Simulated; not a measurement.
Reactions of `CC1(C)COC1=O`.

Calculated with an electronic-structure code (gas phase, PBE0-D4/def2-TZVP geometries, no zero-point term in ΔE). CBS: MP2 limit from def2 TZ/QZ plus the TZ coupled-cluster correction, frozen cores. This one scheme is used for every species, atoms too. Functionals use def2-TZVPP. Open shells (•) are unrestricted, without spin–orbit coupling. Spin–orbit coupling would lower the free atoms: a little for C, O. Each species was taken in one conformer, which may not be the lowest.

| reaction | CCSD(T)/CBS(def2) (kJ/mol) |
| --- | --- |
| `CC1(C)COC1=O` → `O=C1CCCCO1` | -41 |
| `CC1(C)COC1=O` → 5 C• + 8 H• + 2 O• | ? |
| `CC1(C)COC1=O` → `CC(=O)CC(C)=O` | -13 |
| `CC1(C)COC1=O` → `C=CCOC(C)=O` | 17 |
| `CC1(C)COC1=O` → methyl methacrylate | 12 |

(1) Fill in the missing values. (Estimate.)

Largest T1 diagnostic: 0.015, for `CC(=O)CC(C)=O`.

Results:

(1) The calculation gave: `CC1(C)COC1=O` → 5 C• + 8 H• + 2 O•: +6414.7 kJ/mol.

Wall times of runs on species here (15 atoms): PBE0-D4/def2-TZVPP single point (5 runs), 2.1 to 13 s each; PBE0-D4/def2-TZVP vibrational analysis, 2.1 min. They ran on one NVIDIA H100 GPU, with 2 threads of AMD EPYC 7R13. The hosts and some GPUs were shared with other jobs. The program was a development build.
